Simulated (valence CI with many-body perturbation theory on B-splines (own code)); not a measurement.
**Ra74+: electric-dipole lines**

Computed by configuration interaction combined with many-body perturbation theory (CI+MBPT): four valence electrons over a frozen Dirac-Fock core [Ne], radial functions for each j: 11 s, 11 p, 10 d, 8 f, 5 g, 2 h, with the one-electron correlation potential Σ1 (screened to all orders), the two-electron term Σ2, the three-electron term Σ3, Breit, model QED; selected single and double excitations, second order for the rest, scaled by the run's own slope (own B-spline code, finite nucleus).

The last digits are not significant, and no measured levels were compared; by estimate large intervals hold to a few tenths of a per cent, small ones and those within an open d or f shell to about a per cent. Among the levels kept, up to 590 cm⁻¹ of a level comes from second order outside the variational space, and about a tenth of that is noise between levels of different J, which matters for small intervals.

Lines 201 to 250 of 552 in falling wavelength, among levels below 3391.9 eV, chosen from the strongest by gf and those to the six lowest levels. Wavelengths and rates use the calculated energies. Electric multipoles are in the length gauge, E1 and E2 with the static RPA response of the core. Weak lines are less certain than strong ones. Lines between different terms over intervals too small for the method are left out, as are lines whose strength nearly cancels. The highest levels of a list are the least certain.

Levels are named by their leading jj configuration (3d3/2^4 stands for four electrons in 3d with j = 3/2), which in mixed levels can hold well under half, so a name can repeat and another be missing. Letters in brackets count levels of one name in rising energy.

| λ vac (nm) | Upper | Lower | A (s⁻¹) | S (a.u.) with core polarisation | S without |
| --- | --- | --- | --- | --- | --- |
| 2.501 | (3s^2 3d5/2^2) J=2 | (3s^2 3p3/2 3d5/2) J=2 | 1.04e+12 | 4.01e-02 | 4.05e-02 |
| 2.498 | (3s^2 3d5/2^2) J=4 | (3s^2 3p3/2 3d5/2) J=4 | 4.04e+11 | 2.79e-02 | 2.82e-02 |
| 2.496 | (3s 3p1/2 3p3/2 3d5/2) J=3 [b] | (3s 3p1/2 3p3/2^2) J=2 [a] | 1.54e+11 | 8.29e-03 | 8.38e-03 |
| 2.492 | (3s 3p3/2^2 3d5/2) J=3 [c] | (3s 3p3/2^3) J=2 | 1.13e+12 | 6.04e-02 | 6.11e-02 |
| 2.490 | (3p1/2^2 3d5/2^2) J=2 | (3s 3p1/2 3d3/2 3d5/2) J=2 [a] | 4.17e+11 | 1.59e-02 | 1.61e-02 |
| 2.490 | (3s 3p1/2^2 3d5/2) J=2 | (3s 3p1/2^2 3p3/2) J=2 | 1.07e+11 | 4.06e-03 | 4.10e-03 |
| 2.485 | (3s 3p3/2^2 3d5/2) J=2 [b] | (3s 3p3/2^3) J=2 | 3.11e+11 | 1.18e-02 | 1.19e-02 |
| 2.476 | (3p1/2^2 3d3/2 3d5/2) J=2 | (3p1/2^2 3p3/2 3d3/2) J=2 | 1.41e+11 | 5.27e-03 | 5.32e-03 |
| 2.474 | (3s 3p1/2 3d5/2^2) J=1 [a] | (3s 3p1/2 3p3/2 3d5/2) J=1 [a] | 4.22e+11 | 9.46e-03 | 9.56e-03 |
| 2.466 | (3s 3p1/2 3d5/2^2) J=3 [a] | (3s 3p1/2 3p3/2 3d5/2) J=3 [a] | 1.49e+11 | 7.70e-03 | 7.78e-03 |
| 2.463 | (3s 3p1/2 3d5/2^2) J=4 [a] | (3s 3p1/2 3p3/2 3d5/2) J=4 [a] | 3.92e+11 | 2.60e-02 | 2.63e-02 |
| 2.458 | (3s 3p1/2 3d3/2 3d5/2) J=3 [b] | (3s 3p1/2 3p3/2 3d3/2) J=3 [a] | 1.27e+11 | 6.49e-03 | 6.56e-03 |
| 2.408 | (3s 3p1/2 3p3/2 3d5/2) J=3 [c] | (3s 3p1/2 3p3/2^2) J=2 [a] | 1.94e+11 | 9.38e-03 | 9.48e-03 |
| 2.183 | (3s^2 3p3/2^2) J=2 | (3s^2 3p1/2 3d3/2) J=2 | 6.79e+08 | 1.74e-05 | 1.77e-05 |
| 2.121 | (3s^2 3p3/2^2) J=2 | (3s 3p1/2^2 3p3/2) J=1 | 7.12e+09 | 1.67e-04 | 1.70e-04 |
| 2.033 | (3s^2 3p3/2^2) J=0 | (3s 3p1/2^2 3p3/2) J=1 | 5.99e+09 | 2.48e-05 | 2.52e-05 |
| 2.014 | (3s^2 3p3/2^2) J=2 | (3s 3p1/2^2 3p3/2) J=2 | 2.33e+09 | 4.71e-05 | 4.76e-05 |
| 1.241 | (3s 3p3/2^2 3d5/2) J=4 [a] | (3s^2 3p3/2 3d5/2) J=3 | 1.52e+12 | 1.29e-02 | 1.30e-02 |
| 1.223 | (3s 3p3/2^2 3d5/2) J=0 | (3s^2 3p3/2 3d5/2) J=1 | 3.33e+12 | 3.00e-03 | 3.04e-03 |
| 1.218 | (3s 3p1/2 3p3/2 3d3/2) J=2 [a] | (3s^2 3p1/2 3d3/2) J=2 | 1.35e+11 | 6.02e-04 | 6.09e-04 |
| 1.214 | (3s 3p3/2^2 3d3/2) J=1 [a] | (3s^2 3p3/2 3d3/2) J=0 | 1.16e+12 | 3.07e-03 | 3.10e-03 |
| 1.213 | (3s 3p3/2^2 3d3/2) J=3 [a] | (3s^2 3p3/2 3d3/2) J=2 | 2.18e+12 | 1.35e-02 | 1.36e-02 |
| 1.212 | (3s 3p1/2 3p3/2^2) J=2 [a] | (3s^2 3p1/2 3p3/2) J=2 | 5.09e+10 | 2.24e-04 | 2.27e-04 |
| 1.209 | (3s 3p1/2 3p3/2 3d5/2) J=2 [a] | (3s^2 3p1/2 3d5/2) J=2 | 1.14e+12 | 4.97e-03 | 5.03e-03 |
| 1.207 | (3s 3p3/2^2 3d3/2) J=2 [b] | (3s^2 3p3/2 3d3/2) J=1 | 1.82e+12 | 7.89e-03 | 7.99e-03 |
| 1.206 | (3s 3p1/2 3p3/2 3d3/2) J=1 [a] | (3s^2 3p1/2 3d3/2) J=2 | 1.04e+11 | 2.71e-04 | 2.74e-04 |
| 1.201 | (3s 3p3/2^2 3d5/2) J=5 | (3s^2 3p3/2 3d5/2) J=4 | 2.87e+12 | 2.70e-02 | 2.73e-02 |
| 1.200 | (3p1/2 3p3/2^2 3d3/2) J=2 [b] | (3s 3p1/2 3p3/2 3d3/2) J=1 [d] | 1.48e+12 | 6.32e-03 | 6.40e-03 |
| 1.199 | (3s 3p1/2 3p3/2^2) J=2 [a] | (3s^2 3p1/2 3p3/2) J=1 | 2.29e+12 | 9.74e-03 | 9.86e-03 |
| 1.198 | (3s 3p1/2 3p3/2 3d3/2) J=2 [a] | (3s 3p1/2^2 3p3/2) J=1 | 5.09e+11 | 2.16e-03 | 2.19e-03 |
| 1.198 | (3s 3p1/2 3p3/2 3d3/2) J=3 [a] | (3s^2 3p1/2 3d3/2) J=2 | 1.05e+11 | 6.24e-04 | 6.32e-04 |
| 1.196 | (3p1/2 3p3/2^2 3d3/2) J=1 [a] | (3s 3p1/2 3p3/2 3d3/2) J=1 [c] | 2.76e+12 | 7.00e-03 | 7.08e-03 |
| 1.195 | (3s 3p3/2^2 3d5/2) J=4 [a] | (3s^2 3p3/2 3d5/2) J=4 | 2.10e+12 | 1.60e-02 | 1.62e-02 |
| 1.191 | (3s 3p3/2^2 3d3/2) J=4 | (3s^2 3p3/2 3d3/2) J=3 | 4.96e+12 | 3.73e-02 | 3.77e-02 |
| 1.191 | (3p1/2 3p3/2^2 3d3/2) J=2 [c] | (3s 3p1/2 3p3/2 3d3/2) J=1 [d] | 1.49e+12 | 6.21e-03 | 6.29e-03 |
| 1.190 | (3s 3p1/2 3p3/2 3d3/2) J=0 [a] | (3s 3p1/2^2 3p3/2) J=1 | 1.61e+11 | 1.34e-04 | 1.36e-04 |
| 1.190 | (3p1/2 3p3/2^2 3d3/2) J=1 [a] | (3s 3p1/2 3p3/2 3d3/2) J=1 [b] | 1.77e+12 | 4.41e-03 | 4.46e-03 |
| 1.189 | (3p1/2 3p3/2^2 3d3/2) J=0 | (3s 3p1/2 3p3/2 3d3/2) J=1 [c] | 8.65e+12 | 7.17e-03 | 7.26e-03 |
| 1.187 | (3p1/2 3p3/2^2 3d3/2) J=3 [b] | (3s 3p1/2 3p3/2 3d3/2) J=2 [d] | 6.55e+12 | 3.79e-02 | 3.84e-02 |
| 1.186 | (3s 3p3/2^2 3d5/2) J=2 [a] | (3s^2 3p3/2 3d5/2) J=1 | 8.78e+11 | 3.61e-03 | 3.66e-03 |
| 1.184 | (3p1/2 3p3/2^2 3d3/2) J=3 [a] | (3s 3p1/2 3p3/2 3d3/2) J=2 [c] | 6.80e+11 | 3.90e-03 | 3.95e-03 |
| 1.184 | (3s 3p1/2 3p3/2^2) J=3 | (3s^2 3p1/2 3p3/2) J=2 | 1.63e+12 | 9.36e-03 | 9.47e-03 |
| 1.183 | (3s 3p1/2 3p3/2 3d5/2) J=3 [b] | (3s^2 3p1/2 3d5/2) J=3 | 1.18e+12 | 6.77e-03 | 6.85e-03 |
| 1.183 | (3p1/2 3p3/2^2 3d3/2) J=3 [a] | (3s 3p1/2 3p3/2 3d3/2) J=3 [c] | 1.02e+12 | 5.81e-03 | 5.88e-03 |
| 1.182 | (3p1/2^2 3p3/2^2) J=2 | (3s^2 3p1/2 3d3/2) J=2 | 2.28e+11 | 9.29e-04 | 9.40e-04 |
| 1.179 | (3p1/2 3p3/2^2 3d3/2) J=4 | (3s 3p1/2 3p3/2 3d3/2) J=3 [c] | 4.37e+12 | 3.18e-02 | 3.22e-02 |
| 1.179 | (3p1/2 3p3/2^2 3d3/2) J=2 [a] | (3s 3p1/2 3p3/2 3d3/2) J=2 [b] | 3.31e+12 | 1.34e-02 | 1.35e-02 |
| 1.178 | (3s 3p1/2 3p3/2 3d5/2) J=4 [b] | (3s^2 3p1/2 3d5/2) J=3 | 6.43e+11 | 4.67e-03 | 4.73e-03 |
| 1.178 | (3s 3p1/2 3d3/2 3d5/2) J=2 [a] | (3s 3p1/2^2 3d5/2) J=2 | 1.45e+12 | 5.86e-03 | 5.93e-03 |
| 1.177 | (3p1/2 3p3/2^3) J=1 | (3s 3p1/2 3p3/2^2) J=1 [b] | 7.16e+12 | 1.73e-02 | 1.75e-02 |

A run of the calculation behind this needed 1.8 min (wall time) on one thread of Arm Neoverse V2. The host was shared with other jobs, which can slow a run.
